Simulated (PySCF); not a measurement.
Bond curve of HAt

Set-up: H cc-pVTZ, At cc-pVTZ-PP with ECP60; scalar-relativistic core potentials (PySCF 2.14). Energies in eV from H + At in their ground configurations at the same level. State: ¹Σ⁺ (singlet), closed shell.

Curves on a restricted Hartree–Fock reference rise too fast on stretching and do not dissociate correctly.

All columns are RHF. A positive dipole means H(−)At(+).

```tsv
R (Å)	E (eV)	μ (D)	Mulliken charge on H (basis-dependent)	HOMO (eV)	LUMO (eV)	Mayer bond order	⟨S²⟩
1.466	-1.278	-0.32	0.05	-9.98	3.29	1.04	0.00
1.534	-1.653	-0.27	0.04	-9.96	2.97	1.04	0.00
1.603	-1.859	-0.22	0.03	-9.95	2.64	1.03	0.00
1.654	-1.928	-0.18	0.03	-9.95	2.39	1.03	0.00
1.705	-1.938	-0.15	0.03	-9.95	2.13	1.02	0.00
1.756	-1.901	-0.12	0.03	-9.95	1.87	1.02	0.00
1.824	-1.794	-0.08	0.03	-9.95	1.53	1.02	0.00
1.910	-1.593	-0.04	0.03	-9.95	1.11	1.01	0.00
2.012	-1.284	0.00	0.04	-9.96	0.63	1.01	0.00
2.148	-0.810	0.05	0.04	-9.97	0.02	1.01	0.00
```

A fit through these points gives, at Re = 1.689 Å, μ = -0.16 D and dμ/dR = 0.621 D/Å; the reduced mass is 1.003 u.

Task: How strong is the fundamental in the double-harmonic approximation, I = 42.26·(dμ/dR)²/μred km/mol?

Result: I = 42.26·(0.621)²/1.003 = 16.2 km/mol at RHF.

These are scalar-relativistic numbers at best; spin–orbit coupling would shift them, the dissociation energy most. Where the molecule has an RHF reference, its open-shell atoms are computed with UHF. Hartree–Fock leaves out correlation, which carries a large part of most bond energies and some tenths to 1 eV of ionisation energies.
